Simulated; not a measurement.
Reactions of C$_{2}$H$_{6}$GeTe (`C=C[Te][GeH3]`).

Gas-phase electronic energies from the program, PBE0-D4/def2-TZVP geometries. CCSD(T)/CBS is the MP2 limit (def2-TZVPP, def2-QZVPP) plus CCSD(T) − MP2 in def2-TZVPP, frozen cores. This one scheme is used for every species, atoms too. For atomizations the MP2-based limit and the directly extrapolated one differ by several kJ/mol either way, and by 10 to 25 for some Ge, Se and Sn compounds, so smaller differences from it don't rank the levels. DFT in def2-TZVPP. No spin–orbit coupling; open shells (•) take unrestricted orbitals. Spin–orbit coupling would lower the free atoms: a little for C; clearly for Ge; strongly for Te. def2 core potentials past Kr. Bonds to Ga, Ge, Se, Te are less sure, by a few kJ/mol each and by 10 to 20 or more in all where they break to atoms, as the def2 sets lack core-valence functions. Scalar relativity is left out up to krypton. Each species was taken in one conformer, which may not be the lowest.

| reaction | r2SCAN-D4 (kcal/mol) | B2PLYP (kcal/mol) | PBE0-D4 (kcal/mol) | CCSD(T)/CBS(def2) (kcal/mol) |
| --- | --- | --- | --- | --- |
| `C=C[Te][GeH3]` + CH₃OH → `OC[Te][GeH3]` + `C=C` | -1.0 | -0.1 | -0.4 | -0.2 |
| `C=C[Te][GeH3]` + H₂ → `[GeH3][TeH]` + `C=C` | -12.1 | -13.7 | -12.8 | -11.6 |
| `C=C[Te][GeH3]` + SiH₄ → `C=C[Te][SiH3]` + GeH₄ | 1.3 | 2.3 | 1.3 | 1.7 |
| `C=C[Te][GeH3]` + `[GaH3]` → `[GaH2][Te][GeH3]` + `C=C` | -39.3 | -39.1 | -39.6 | -39.6 |
| `C=C[Te][GeH3]` → `C=[C]([GeH3])[TeH]` | 17.3 | 17.2 | 17.8 | 16.2 |
| `C=C[Te][GeH3]` → 2 C• + Ge• + 6 H• + Te• | 784.3 | 773.0 | 783.5 | 787.8 |
| `C=C[Te][GeH3]` + CH₄ → `C[Te][GeH3]` + `C=C` | 3.6 | 2.8 | 3.1 | 2.6 |
| `C=C[Te][GeH3]` + `C[SiH3]` → `C=C[Te][SiH2]C` + GeH₄ | -0.1 | 1.1 | -0.2 | -0.1 |
| `C=C[Te][GeH3]` + `C=C` → `C=C[Te]C=C` + GeH₄ | 21.1 | 22.2 | 22.5 | 22.2 |
| `C=C[Te][GeH3]` + `CC[SeH]` → `C=C[Se]CC` + `[GeH3][TeH]` | -2.3 | -1.0 | -2.0 | -0.4 |

Largest T1 diagnostic: 0.013, for `[GaH3]`.

Wall times of runs on species here (2 to 13 atoms): PBE0-D4/def2-TZVPP single point (19 runs), 0.05 to 7.5 s each on 2 to 4 threads, plus one NVIDIA H100 GPU for 2 of the runs; PBE0-D4/def2-TZVP vibrational analysis (16 runs), 0.15 s to 3.7 min each on 2 to 4 threads, plus one NVIDIA H100 GPU for one of the runs. They ran on various AMD EPYC and Arm Neoverse processors (where recorded). Some hosts and some GPUs were shared, so the times are rough. The program was a development build.
